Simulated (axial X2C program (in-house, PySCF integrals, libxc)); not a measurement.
**Levels of AgAt⁻ by electron attachment to AgAt (EOM-EA-CCSD)**

Computed with an in-house all-electron X2C program for linear molecules (integrals from PySCF): two-component X2C with atomic mean-field Coulomb and Gaunt terms, Gaussian nuclei, basis At dyall-acv3z, Ag dyall-acv3z with contracted cores.

R = 2.459 Å (0.920 times 2.673 Å, the PBE0 minimum at charge 0 for the lowest determinant).

Levels of AgAt⁻ obtained by attaching an electron to AgAt:

```tsv
Ω	binding energy (eV)	above lowest (cm⁻¹)	attached spinor	one-particle weight
1/2	1.012	0	52% Ag sσ, 29% Ag pσ, 7% At pσ	0.97
1/2	-0.272	10350	72% Ag pσ, 14% Ag pπ, 12% Ag sσ	1.00
1/2	-0.300	10577	81% Ag pπ, 13% Ag pσ	1.00
3/2	-0.309	10651	96% Ag pπ	1.00
1/2	-0.581	12847	77% Ag sσ, 16% Ag pσ	0.99
1/2	-1.123	17221	75% Ag pπ, 14% Ag dπ, 6% At dπ	0.98
3/2	-1.195	17795	73% Ag pπ, 18% Ag dπ, 7% At dπ	0.98
```

Question: What is the splitting of the first π pair in the table, and is it regular or inverted?

Answer: E(3/2) − E(1/2) = 10651 − 10577 = 74 cm⁻¹ at EOM-EA-CCSD: regular, Ω = 1/2 lower. Splittings at this level can be off by ten to twenty per cent.

Negative binding energies belong to unbound states, resonances or levels that the basis set holds; within some tenths of an eV of zero the sign is not settled.

This point took 29 s on 1 thread of Arm Neoverse V1, with other jobs on the host.

Reference electrons by ω block (each with its −ω partner): 1/2: 38, 3/2: 20, 5/2: 7, 7/2: 1. 18 electrons of AgAt correlated (inner shells frozen), 84 natural virtual spinors (a truncated set); levels can be off by some tenths of an eV. Roots sought by Ω: (1/2: 5, 3/2: 4, 5/2: 2, 7/2: 1); rows need 60 % one-particle weight and stop where some Ω has no more roots. Missing are any skipped roots, higher Ω and states of a further excitation; these come out far too high here and may in truth be low or lowest. T1 of the reference 0.021 (Lee–Taylor). Number of frozen shells: At 5 s, 4 p, 3 d, 1 f; Ag 4 s, 3 p, 1 d.
